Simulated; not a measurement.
Values are calculated unless marked as measured or tabulated.
Ga VII, 25 electrons, occupied as [Ar] 3d6 4p1 (not the ground configuration).

Code: a radial shooting solver on a logarithmic mesh with Libxc functionals. Model: Dirac Kohn-Sham, exchange-only LDA, spin-unpolarised, spherical densities, point nucleus; open shells fill j = l - 1/2 first.

Energy parts (eV):
part                   energy
total              -52368.767
kinetic             53456.053
electron-nucleus  -123338.898
Hartree             19303.739
exchange            -1789.661

Orbitals (lengths in bohr, moments of r in powers of bohr; <r^-3> diverges for s and p1/2):
| orbital | occ. | eigenvalue (eV) | <r^-3> |
|---|---|---|---|
| 1s1/2 | 2 | -10339.91 | - |
| 2s1/2 | 2 | -1395.609 | - |
| 2p1/2 | 2 | -1252.040 | - |
| 2p3/2 | 4 | -1224.479 | 858.5 |
| 3s1/2 | 2 | -271.4012 | - |
| 3p1/2 | 2 | -224.3740 | - |
| 3p3/2 | 4 | -220.3143 | 127.5 |
| 3d3/2 | 4 | -140.5247 | 15.79 |
| 3d5/2 | 2 | -139.8978 | 15.42 |
| 4p1/2 | 1 | -73.8398 | - |
| 4p3/2 | 0 | -73.1318 | 22.38 |

The highest occupied level is 4p1/2 at -73.840 eV. Summed over all electrons, <r^2> = 10.52 bohr^2, which gives a Langevin (diamagnetic) susceptibility term of -8.33 x 10^-6 cm^3/mol.

Cost: the run behind this took 0.1 s of wall time on one thread of Intel Xeon Platinum 8488C. The host was shared with other jobs.
